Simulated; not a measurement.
Neutral nobelium is in [Rn] 5f14 7s2. All-electron calculation, scalar-relativistic Kohn-Sham, PBE, spin-polarised, spherical densities, finite nucleus; Fermi nuclear charge, rms radius of each element as measured or else 0.836 A^(1/3) + 0.57 fm. Program: a radial shooting solver on a logarithmic mesh with Libxc functionals. Open shells are filled with parallel spins first. One electron is removed from 5f, 6p, 7s, 6s in turn, with full relaxation. Which removal costs least, and what does each cost?

Answer. 7s 6.679 eV; 5f 12.175 eV; 6p 30.726 eV; 6s 69.466 eV. The 7s electron leaves first.

Time and hardware: 5 timed runs behind this needed 0.75 to 7.4 s of wall time each (median 0.76 s), on one thread (processor not recorded).
